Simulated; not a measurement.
Reactions of digermane (`[GeH3][GeH3]`).

Calculated with an electronic-structure code (gas phase, PBE0-D4/def2-TZVP geometries, no zero-point term in ΔE). CCSD(T)/CBS is the MP2 limit (def2-TZVPP, def2-QZVPP) plus CCSD(T) − MP2 in def2-TZVPP, frozen cores. Elements past krypton have def2 core potentials. For Ga, Ge, Sn, Te outer-core shells are correlated without core-valence functions, which leaves a few kJ/mol of doubt a bond. Scalar relativity is left out up to krypton. Each species was taken in one conformer, which may not be the lowest.

Problem. Order these by ΔE at CCSD(T)/CBS, lowest first. (An estimate is asked.)
A. `[GeH3][GeH3]` + `OB(Cl)CCl` → `O[B]([GeH3])CCl` + `[Cl][GeH3]`
B. `[GeH3][GeH3]` + `[F][SnH]([SH])[Cl]` → `[F][SnH]([Cl])[GeH3]` + `[SH][GeH3]`
C. `[GeH3][GeH3]` + `C=[CH][GaH][Cl]` → `C=[CH][GaH][GeH3]` + `[Cl][GeH3]`
D. `[GeH3][GeH3]` + H₂Te → `[GeH3][TeH]` + GeH₄
E. `[GeH3][GeH3]` + `[SiH3][GeH2][SiH2][GeH2][GeH3]` → `[GeH3][GeH2][GeH2][GeH3]` + `[SiH3][GeH2][SiH3]`
F. `[GeH3][GeH3]` + `N=C1O[SiH2]1` → `[GeH3]/[N]=C1\O[SiH2]1` + GeH₄

Solution. D (-33.2 kJ/mol), E (-11.1 kJ/mol), B (+0.7 kJ/mol), F (+19.3 kJ/mol), C (+56.9 kJ/mol), A (+73.9 kJ/mol).

Largest T1 diagnostic: 0.017, for `N=C1O[SiH2]1`.

Wall times of runs on species here: PBE0-D4/def2-TZVP vibrational analysis (15 runs), 1.5 s to 4.6 min each. They ran on 2 to 4 threads of various AMD EPYC, Arm Neoverse and Intel Xeon processors (where recorded), plus one NVIDIA H100 GPU for one of the runs. Some shared hosts and GPUs; development build.
